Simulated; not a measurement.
Values are calculated unless marked as measured or tabulated.
Species: Rn66+. Configuration: [Ar] 3d2. Level of theory: Dirac Kohn-Sham, BLYP, spin-unpolarised, spherical densities, finite nucleus; open shells fill j = l - 1/2 first; Fermi nuclear charge, rms radius 5.6915 fm (a radial shooting solver on a logarithmic mesh with Libxc functionals).

Normalised radial functions P(r) = r R(r) (large component), r in bohr:

```
   r/bohr * 3d3/2 (the largest magnitude, 2.77, reaches the edge; | marks zero)
0.0007237 *
0.0008982 *
 0.001115 *
 0.001384 *
 0.001717 *
 0.002131 *
 0.002645 *
 0.003283 *
 0.004074 *
 0.005056 *
 0.006225 *
 0.007726 *
 0.009589 |*
   0.0119 |*
  0.01477 | *
  0.01833 |   *
  0.02275 |     *
  0.02824 |         *
  0.03505 |              *
  0.04349 |                     *
  0.05398 |                             *
    0.067 |                                       *
  0.08315 |                                                *
   0.1032 |                                                      *
   0.1281 |                                                      *
    0.159 |                                               *
   0.1973 |                                  *
   0.2448 |                   *
   0.3039 |        *
   0.3771 |  *
   0.4681 |*
```

3d3/2: eigenvalue -7545.8 eV, 0 radial nodes, <r> = 0.136 bohr, 90 % of the charge inside 0.208 bohr.

The calculation behind this took 0.06 s (wall time) on one thread (processor not recorded).
